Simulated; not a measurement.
All-electron atom: Mc in [Rn] 5f14 6d10 7s2 7p3 (a chosen configuration; the ground configuration is not known). All-electron calculation, scalar-relativistic Kohn-Sham, PBE, spin-unpolarised, spherical densities, point nucleus. Program: a radial shooting solver on a logarithmic mesh with Libxc functionals.

X-ray form factor f0, the Fourier transform of the density (f0(0) = 115):

sin(theta)/lambda (1/angstrom),f0 (electrons)
0.05,113.322
0.1,109.152
0.15,103.918
0.2,98.448
0.25,93.080
0.3,87.965
0.4,78.759
0.5,70.963
0.6,64.381
0.8,53.931
1,46.095
1.25,38.918
1.5,33.682
2,25.937

Timing: the calculation behind this took 0.3 s of wall time on one thread (processor not recorded).
